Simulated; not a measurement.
`C[Se][InH][F]` + PH₃ → `C[Se]P` + `[F][InH2]` at 600 K and 1 bar (ligand exchange at the Se–In bond).

Gas-phase electronic energies from the program, PBE0-D4/def2-TZVP geometries. CCSD(T)/CBS is the MP2 limit (def2-TZVPP, def2-QZVPP) plus CCSD(T) − MP2 in def2-TZVPP, frozen cores. This one scheme is used for every species. Elements past krypton have def2 core potentials. For In, Se outer-core shells are correlated without core-valence functions, which leaves a few kJ/mol of doubt a bond. Scalar relativity is left out up to krypton. One conformer a species, not always the lowest.

```csv
species,CCSD(T)/CBS energy (Eh),H − E (kJ/mol),S (J/(mol·K))
`C[Se][InH][F]`,-2730.82981,176.8,449.6
PH₃,-342.72256,86.3,240.2
`C[Se]P`,-2782.70431,192.9,391.6
`[F][InH2]`,-290.81142,65.6,306.8
```

H − E and S are ideal-gas, rigid-rotor, harmonic terms from PBE0-D4/def2-TZVP, for one conformer and one mirror image of each species. 1 Eh = 2625.50 kJ/mol, R = 8.31446 J/(mol·K).

Task: By hand: ΔE, ΔH, ΔS and ΔG.

Result: ΔE = (-2782.70431) + (-290.81142) − (-2730.82981) − (-342.72256) = 0.03664 Eh = 96.2 kJ/mol. Δ(H − E) = 192.9 + 65.6 − 176.8 − 86.3 = -4.6, so ΔH = 91.6 kJ/mol. ΔS = 391.6 + 306.8 − 449.6 − 240.2 = 8.6 J/(mol·K). ΔG = 91.6 − 600 × (8.6)/1000 = 86.4 kJ/mol.

Task: By hand: the equilibrium constant, and the temperature at which ΔG would vanish if ΔH and ΔS stayed fixed.

Result: log₁₀ K = −ΔG/(RT ln 10) = -7.5. ΔG = 0 at ΔH/ΔS = 10651 K, far beyond where these terms or the molecules hold.

The number of gas molecules stays the same, so ΔS is small and ΔH decides. A doubt of 5 kJ/mol in ΔE shifts log₁₀ K by 0.4 here. Other conformers and mirror images would add mixing entropy, several J/(mol·K) or more a flexible species. Modes under 60 cm⁻¹, often nearly free rotors, make the harmonic entropy too high. These are equilibria of isolated gas molecules and say nothing of rates. Largest T1 diagnostic: 0.016 (customary marks: 0.02 for closed shells, 0.045 for open ones).

Wall times of runs on species here (4 to 8 atoms): PBE0-D4/def2-TZVPP single point (4 runs), 0.65 to 3.8 s each on 2 to 4 threads; PBE0-D4/def2-TZVP relaxation (4 runs), 2.5 s to 2.2 min each on 2 to 4 threads; MP2/def2-QZVPP single point (2 runs), 20 to 22 s each on 2 to 4 threads; CCSD(T)/def2-QZVPP single point (2 runs), 10 to 46 s each on 2 threads; CCSD(T)/def2-TZVPP single point (4 runs), 1 s to 3.1 min each on 2 to 4 threads; PBE0-D4/def2-TZVP vibrational analysis (4 runs), 8.5 s to 2.2 min each on 2 to 4 threads. The processor was Arm Neoverse V1 (where recorded). Some hosts were shared, so the times are rough. The program was a development build.
